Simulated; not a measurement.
## Redistribution: C2H6O2Si + SiH(CH3)(OH)2 → C2H6O3Si + SiH2(CH3)(OH)

Species: C2H6O2Si `C=C[SiH](O)O`, singlet; SiH(CH3)(OH)2, singlet; C2H6O3Si `C=C[Si](O)(O)O`, singlet; SiH2(CH3)(OH), singlet. The partners trade H for OH; both sit on Si, so the bond types are kept.

Shapes, held fixed at every level: PBE0-D4/def2-TZVP. Flexible molecules stand in one conformer, not always the lowest. Programs: an electronic-structure code. The zero-point and thermal change to 298 K, harmonic and unscaled (PBE0-D4/def2-TZVP), is -1.3 kJ/mol.

```
                level                   kind  ΔH(298 K) (kJ/mol)  less CCSD(T)/CBS estimate core time (sum over the molecules)
    PBE-D4/def2-TZVPP                    GGA                -1.1                       +0.7                               33 s
 r2SCAN-D4/def2-TZVPP               meta-GGA                -2.8                       -1.0                               61 s
r2SCAN0-D4/def2-TZVPP          global hybrid                -3.8                       -2.0                               58 s
       MP2/def2-TZVPP    perturbation theory                -1.0                       +0.8                                  –
     CCSD(T)/def2-SVP  coupled cluster or CI                -2.1                       -0.3                               74 s
        CCSD/def2-SVP  coupled cluster or CI                -2.6                       -0.8                                  –
   CCSD(T)/def2-TZVPP  coupled cluster or CI                -2.6                       -0.8                             37 min
 CCSD(T)/CBS estimate  coupled cluster or CI                -1.8                        0.0                             42 min
```

The highest level, CCSD(T)/CBS estimate, gives ΔH(298 K) = -1.8 kJ/mol; the levels span -3.8 to -1.0. That is about zero within the method's error. The column of differences is taken from that level and isn't an error. No measured value is set beside it here. The CBS estimate extrapolates MP2 from def2-TZVPP and def2-QZVPP and adds CCSD(T) − MP2 in the triple-zeta set, cores frozen. Core time is wall time times threads, on shared x86 and Arm servers, and rough.

Wall times with 9 to 12 atoms in the input, where recorded: PBE-D4/def2-TZVPP single point (4 runs), 2 to 4.2 s each; r2SCAN0-D4/def2-TZVPP single point (4 runs), 3.2 to 7 s each; CCSD(T)/def2-SVP single point (4 runs), 3 to 11 s each; r2SCAN-D4/def2-TZVPP single point (4 runs), 3.2 to 7.5 s each; CCSD(T)/def2-TZVPP single point (4 runs), 39 s to 6.3 min each; PBE0-D4/def2-TZVP vibrational analysis (4 runs), 1.9 to 3.7 min each. They ran on 2 to 4 threads of Arm Neoverse V1 or Arm Neoverse V2 (where recorded). The times give a sense of scale, and aren't a controlled comparison. Some hosts were shared, so the times are rough. The program was a development build.
